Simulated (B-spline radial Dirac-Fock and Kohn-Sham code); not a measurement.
## Auger decay of the M5 hole in Rn⁶⁺

System: radon as Rn⁶⁺, [Xe] 4f14 5d10 6s2.

Method: independent-particle rates on relativistic LDA orbitals of the hole state (multipoles up to L = 3, Coulomb Auger matrix elements, transition energies from Dirac-Fock). Computed with an atomic code on a B-spline grid. Kinetic energies are configuration averages from the vacuum level; the two-hole energies are estimated from single-hole states.

```
transition  kinetic energy (eV)  width (meV)  share (%)
   M5-N2N3               1015.2         15.6        0.5
   M5-N1N5               1133.5          103        3.5
   M5-N2N5               1276.0          106        3.6
   M5-N3N5               1437.5          157        5.3
   M5-N1N7               1444.8         50.3        1.7
   M5-N2N7               1588.1         28.5        1.0
   M5-N4N5               1666.6          223        7.5
   M5-N5N5               1696.8          248        8.3
   M5-N3O5               1944.4         17.4        0.6
   M5-N4N7               1979.1          128        4.3
   M5-N5N6               2002.0          199        6.7
   M5-N5N7               2011.0          320       10.8
   M5-N5O1               2028.4         20.8        0.7
   M5-N5O2               2083.4         21.8        0.7
   M5-N5O3               2117.9         32.7        1.1
   M5-N4O5               2176.7         25.1        0.8
   M5-N5O4               2201.1         35.2        1.2
   M5-N5O5               2206.3         67.1        2.3
   M5-N6N6               2308.1         16.8        0.6
   M5-N6N7               2314.0          536       18.0
   M5-N7N7               2321.8          367       12.3
   M5-N6O5               2511.9         21.1        0.7
   M5-N7O4               2513.7         18.9        0.6
   M5-N7O5               2518.8         40.4        1.4
```

The listed channels hold 94 % of the non-radiative rate. Summed by principal shells, of 2.97 eV in all: MNN 86.9 %, MNO 12.2 %, MOO 0.6 %, MNP 0.3 %.
